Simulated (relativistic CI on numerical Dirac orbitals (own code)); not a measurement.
One change at a time: Hs¹⁰¹⁺

Base calculation: Dirac-Coulomb-Breit CI, KLI orbitals optimised for each configuration, model QED, unscaled Slater integrals.

Configuration list (outside the closed core 1s2): 2s²2p³, 2s2p⁴, 2p⁵, 2s²2p²3s, 2s²2p²3p, 2s²2p²3d, 2p⁴3s, 2p⁴3p, 2s2p³3s, 2p⁴3d, 2s2p³3p, 2s²2p²4s, 2s²2p²4p, 2s2p³3d, 2s²2p²4d, 2s²2p3s². Levels of other configurations are missing.

The lowest level and the first level of each name with at least 55 % of one term (blank where a level has no safe partner in the second run):

```
         Level  Base (eV)  Shift (eV)
 2s²2p³ ²P°3/2        0.0         0.0
 2s²2p³ ⁴S°3/2     9085.4        +7.0
 2s²2p³ ²D°5/2     9099.3        +7.0
 2s²2p³ ²P°1/2     9206.6        +7.1
   2s2p⁴ ⁴P5/2     9719.4       +69.8
   2s2p⁴ ²S1/2     9911.1       +69.9
   2s2p⁴ ⁴P3/2    18880.4       +76.9
   2s2p⁴ ²D5/2    18918.3       +76.9
   2s2p⁴ ²D3/2    19059.9       +77.1
   2s2p⁴ ²P1/2    19062.1       +77.1
    2p⁵ ²P°3/2    19763.2      +139.3
2s²2p²3s ⁴P3/2    27054.3        +1.5
2s²2p²3s ²D5/2    27065.8        +1.5
2s²2p²3s ²P1/2    27071.9        +1.5
```

At this charge energies of transitions that change n are usually good to better than 1 %, and those within a shell (Δn = 0) to a few per cent.

Task: One thing was changed in a second run, which moved the levels as shown. Which?
A. configuration mixing switched off
B. P86 correlation estimate
C. QED terms removed
D. Breit term removed

Result: C. QED terms removed. QED shifts follow the density of s (and p1/2) electrons at the nucleus, so configurations move by their count of such electrons; where none moves, the smaller shifts of p3/2 electrons and of j = l + 1/2 against j = l − 1/2 set the pattern.

LS names give the leading component of a level, which can be under half, so a name can repeat, a term be missing and a line seem to break the LS rules.

Cost: of two timed runs behind this, the shorter took 0.46 s of wall time and the longer 1 s, on one thread (processor not recorded).
